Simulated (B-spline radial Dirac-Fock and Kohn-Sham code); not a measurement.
**Binding energies of Pa⁷⁺ at several levels of theory**

System: the Pa⁷⁺ ion in the configuration [Xe] 4f14 5d10 6s2 6p4.

The density-functional columns are spherical, spin-unpolarised Dirac-Kohn-Sham results without Breit or QED terms: −ε is minus the orbital energy of the initial state and ΔSCF the difference of two total energies. The reference in the last column comes from ΔSCF Dirac-Fock with Breit, self-energy and vacuum polarisation, finite nucleus, configuration average. All numbers are from an atomic code on a B-spline grid, in eV; a selection of levels is shown. For the 1s level of heavy atoms much of the gap between ΔSCF and the reference is the Breit and QED part, -708.1 eV here; for other levels the error of the functional can be larger.

```
level    PBE −ε  PBE ΔSCF    LDA −ε  LDA ΔSCF  Dirac-Fock
   1s  112716.5  113479.7  112633.6  113393.7    112690.9
   2s   21036.8   21185.4   21023.4   21172.4     21211.8
2p1/2   20300.3   20494.3   20293.7   20487.8     20410.7
2p3/2   16675.4   16827.7   16672.6   16825.0     16828.2
   3s    5355.8    5403.7    5352.3    5400.3      5470.3
3p1/2    5016.7    5068.5    5015.3    5067.1      5109.1
3p3/2    4184.0    4229.1    4183.6    4228.7      4278.7
3d3/2    3637.6    3691.4    3637.9    3691.7      3708.4
3d5/2    3467.6    3519.1    3468.0    3519.5      3541.3
   4s    1419.4    1443.1    1417.7    1441.4      1489.3
4p1/2    1266.3    1290.1    1265.5    1289.3      1326.6
4p3/2    1050.4    1072.3    1049.6    1071.5      1109.3
4d3/2     804.0     826.0     803.9     825.9       848.9
4d5/2     764.1     785.6     764.0     785.5       808.9
4f5/2     440.7     462.8     441.2     463.3       464.8
4f7/2     430.4     452.3     430.9     452.8       454.8
   5s     379.4     392.8     379.6     393.1       408.2
5p1/2     320.2     333.3     320.6     333.7       343.1
5d3/2     182.1     193.3     182.2     193.5       193.2
5d5/2     174.4     185.4     174.5     185.5       185.6
   6s     123.1     130.8     123.6     131.3       131.0
   6p     96.71     103.5     97.09     103.9       102.2
```

**Question.** Order the estimates of the K (1s) level by their distance from the Dirac-Fock value, nearest first.
A. LDA ΔSCF
B. LDA −ε
C. PBE −ε
D. PBE ΔSCF

**Answer.** C (25.6 eV), B (57.3 eV), A (702.8 eV), D (788.8 eV).

An eigenvalue near the reference for a deep level is a cancellation of errors: it lacks relaxation, carries self-interaction and omits Breit and QED terms.

Values without a named source are computed, but for edge energies of neutral atoms, which are taken from tables.

One of the runs behind this took 13 s (wall time) on one thread of Arm Neoverse V1. The host was shared with other jobs, which can slow a run.
